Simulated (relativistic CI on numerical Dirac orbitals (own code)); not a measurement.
Computed by Dirac-Coulomb-Breit CI, orbitals from a KLI potential per configuration, QED by a radiative potential, unscaled Slater integrals (own radial code, finite nucleus).

Configurations in the expansion (outside the closed core [Ne]): 3s²3p⁶3d⁶, 3s²3p⁵3d⁷, 3s²3p⁴3d⁸, 3s3p⁶3d⁷, 3p⁶3d⁸, 3s3p⁵3d⁸, 3s²3p⁶3d⁵4s, 3s²3p⁶3d⁵4p, 3s²3p⁴3d⁷4s, 3s²3p⁶3d⁵4d, 3s²3p⁴3d⁷4p, 3s²3p⁵3d⁶4s, 3s²3p⁶3d⁵4f, 3s²3p⁴3d⁷4d, 3s3p⁵3d⁷4s, 3s²3p⁵3d⁶4p, 3s²3p⁶3d⁴4s², 3s²3p⁵3d⁶4d, 3s3p⁶3d⁶4s, 3p⁶3d⁷4s, 3s²3p⁶3d⁵5s, 3p⁶3d⁷4p, 3p⁶3d⁷4d, 3s3p⁶3d⁵4s². Levels of other configurations are missing.

At this charge energies of transitions that change n are usually good to better than 1 %, and those within a shell (Δn = 0) to a few per cent.

Outline of the computed level scheme of Ac LXVI. Lowest level of each configuration: 3s²3p⁶3d⁶ ³F4 at 0.000 eV; 3s²3p⁵3d⁷ ⁵G°6 at 574.979 eV.

Some strong electric-dipole decays among the lowest 45 levels: 3s²3p⁵3d⁷ ³D°3 → 3s²3p⁶3d⁶ ³F4 (4.1e+12 s⁻¹); 3s²3p⁵3d⁷ ³F°4 → 3s²3p⁶3d⁶ ³F4 (3.3e+12 s⁻¹); 3s²3p⁵3d⁷ ³P°1 → 3s²3p⁶3d⁶ ³P2 (2.8e+12 s⁻¹); 3s²3p⁵3d⁷ ³P°2 → 3s²3p⁶3d⁶ ³P2 (1.8e+12 s⁻¹); 3s²3p⁵3d⁷ ³P°1 → 3s²3p⁶3d⁶ ³P0 (1.7e+12 s⁻¹); 3s²3p⁵3d⁷ ¹P°1 → 3s²3p⁶3d⁶ ³P2 (1.4e+12 s⁻¹); 3s²3p⁵3d⁷ ³D°3 → 3s²3p⁶3d⁶ ³P2 (1.1e+12 s⁻¹); 3s²3p⁵3d⁷ ³G°5 → 3s²3p⁶3d⁶ ³F4 (5.8e+11 s⁻¹).

LS names give the leading component of a level, which can be under half, so a name can repeat, a term be missing and a line seem to break the LS rules.

Run time: the calculation behind this took 11 s of wall time on one thread (processor not recorded).
